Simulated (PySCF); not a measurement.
Someone meant to run SVWN5/def2-SV(P) in PySCF on C3H9O (SMILES CC[OH+]C), charge +1, singlet, at a GFN2-xTB geometry.

The PySCF input:
```python
from pyscf import gto, scf, dft

mol = gto.Mole()
mol.atom = '''
    O     0.055860   -0.683295    0.107833
    C    -0.012671    0.787353    0.041156
    C     1.383552   -1.240263   -0.035699
    C    -1.466050    1.193338   -0.026071
    H     0.461946    1.147552    0.955865
    H     0.549215    1.139493   -0.828412
    H     1.304079   -2.323401    0.045147
    H     1.839526   -0.965594   -0.987662
    H     1.992555   -0.865917    0.786309
    H    -1.934765    0.853175   -0.947307
    H    -2.018117    0.804241    0.825532
    H    -1.534529    2.277279   -0.000677
    H    -0.535775   -1.043035   -0.587769
'''
mol.basis = 'def2-sv(p)'
mol.charge = 1
mol.spin = 0
mol.verbose = 4
mol.build()

mf = dft.RKS(mol)
mf.xc = 'lda,vwn'
mf.max_cycles = 200
mf.conv_tol = 1e-2
mf.kernel()
```

What the program printed (banner, timings and long lists left out):

```
PySCF version 2.14.0

[INPUT] verbose = 4
[INPUT] num. atoms = 13
[INPUT] num. electrons = 34
[INPUT] charge = 1
[INPUT] spin (= nelec alpha-beta = 2S) = 0
[INPUT] symmetry False subgroup None
[INPUT] Mole.unit = angstrom
[INPUT] Symbol           X                Y                Z      unit          X                Y                Z       unit  Magmom
[INPUT]  1 O      0.055860000000  -0.683295000000   0.107833000000 AA    0.105560101318  -1.291240412285   0.203774837190 Bohr   0.0
[INPUT]  2 C     -0.012671000000   0.787353000000   0.041156000000 AA   -0.023944719724   1.487881533355   0.077773568383 Bohr   0.0
[INPUT]  3 C      1.383552000000  -1.240263000000  -0.035699000000 AA    2.614534359094  -2.343757392431  -0.067461332921 Bohr   0.0
[INPUT]  4 C     -1.466050000000   1.193338000000  -0.026071000000 AA   -2.770432984919   2.255081994036  -0.049267049794 Bohr   0.0
[INPUT]  5 H      0.461946000000   1.147552000000   0.955865000000 AA    0.872951424338   2.168558993697   1.806323062057 Bohr   0.0
[INPUT]  6 H      0.549215000000   1.139493000000  -0.828412000000 AA    1.037865933503   2.153329690859  -1.565471798303 Bohr   0.0
[INPUT]  7 H      1.304079000000  -2.323401000000   0.045147000000 AA    2.464352154797  -4.390591567541   0.085315465346 Bohr   0.0
[INPUT]  8 H      1.839526000000  -0.965594000000  -0.987662000000 AA    3.476200339017  -1.824708207523  -1.866410683640 Bohr   0.0
[INPUT]  9 H      1.992555000000  -0.865917000000   0.786309000000 AA    3.765383238133  -1.636345976605   1.485908659281 Bohr   0.0
[INPUT] 10 H     -1.934765000000   0.853175000000  -0.947307000000 AA   -3.656175965394   1.612267086326  -1.790150785883 Bohr   0.0
[INPUT] 11 H     -2.018117000000   0.804241000000   0.825532000000 AA   -3.813688417329   1.519795228146   1.560029387064 Bohr   0.0
[INPUT] 12 H     -1.534529000000   2.277279000000  -0.000677000000 AA   -2.899839540203   4.303433619223  -0.001279344586 Bohr   0.0
[INPUT] 13 H     -0.535775000000  -1.043035000000  -0.587769000000 AA   -1.012468014389  -1.971050488336  -1.110722434509 Bohr   0.0

nuclear repulsion = 141.846810536
number of shells = 42
number of NR pGTOs = 132
number of NR cGTOs = 74
basis = def2-sv(p)
ecp = {}

******** <class 'pyscf.dft.rks.RKS'> ********
method = RKS
initial guess = minao
damping factor = 0
level_shift factor = 0
DIIS = <class 'pyscf.scf.diis.CDIIS'>
diis_start_cycle = 1
diis_space = 8
diis_damp = 0
SCF conv_tol = 0.01
SCF conv_tol_grad = None
SCF max_cycles = 50
direct_scf = True
direct_scf_tol = 1e-13
XC library pyscf.dft.libxc version 7.1.2
    S. Lehtola, C. Steigemann, M. J. T. Oliveira, and M. A. L. Marques,  SoftwareX 7, 1–5 (2018)
XC functionals = lda,vwn
    P. A. M. Dirac,  Math. Proc. Cambridge Philos. Soc. 26, 376 (1930)
    F. Bloch,  Z. Phys. 57, 545 (1929)
    S. H. Vosko, L. Wilk, and M. Nusair,  Can. J. Phys. 58, 1200 (1980)
radial grids:
    Treutler-Ahlrichs [JCP 102, 346 (1995); DOI:10.1063/1.469408] (M4) radial grids

becke partition: Becke, JCP 88, 2547 (1988); DOI:10.1063/1.454033
pruning grids: <function nwchem_prune>
grids dens level: 3
symmetrized grids: False
atomic radii adjust function: <function treutler_atomic_radii_adjust>
small_rho_cutoff = 0
<class 'pyscf.dft.rks.RKS'> does not have attributes  max_cycles
Set gradient conv threshold to 0.1
Initial guess from minao.
tot grids = 144712
init E= -193.224355160485
  HOMO = -0.363344350590835  LUMO = -0.0419503319742964  gap/eV = 8.74558
cycle= 1 E= -192.754558704  delta_E= 0.47  |g|= 0.428  |ddm|= 3.21
  HOMO = -0.457013574195599  LUMO = -0.223289576544121  gap/eV = 6.35995
cycle= 2 E= -192.729304748435  delta_E= 0.0253  |g|= 0.532  |ddm|= 0.938
  HOMO = -0.508041837257744  LUMO = -0.232484032501828  gap/eV = 7.49831
cycle= 3 E= -192.79803516895  delta_E= -0.0687  |g|= 0.0833  |ddm|= 0.528
  HOMO = -0.505133114197732  LUMO = -0.224917224910122  gap/eV = 7.62506
cycle= 4 E= -192.799428159017  delta_E= -0.00139  |g|= 0.0316  |ddm|= 0.0841
  HOMO = -0.50340525892199  LUMO = -0.226403601101008  gap/eV = 7.53760
Extra cycle  E= -192.798927886394  delta_E= 0.0005  |g|= 0.0609  |ddm|= 0.0598
converged SCF energy = -192.798927886394
```

### Question
What went wrong, and how is it mended?

### Answer
mf.max_cycles is no attribute (max_cycle is), and conv_tol is loose. The run ends without an error, but with the wrong result: -192.79893 Eh against -192.79963 Eh for the correct input (0.439 kcal/mol). Mend: drop both lines.
```diff
 mf.xc = 'lda,vwn'
-mf.max_cycles = 200
-mf.conv_tol = 1e-2
 mf.kernel()
```
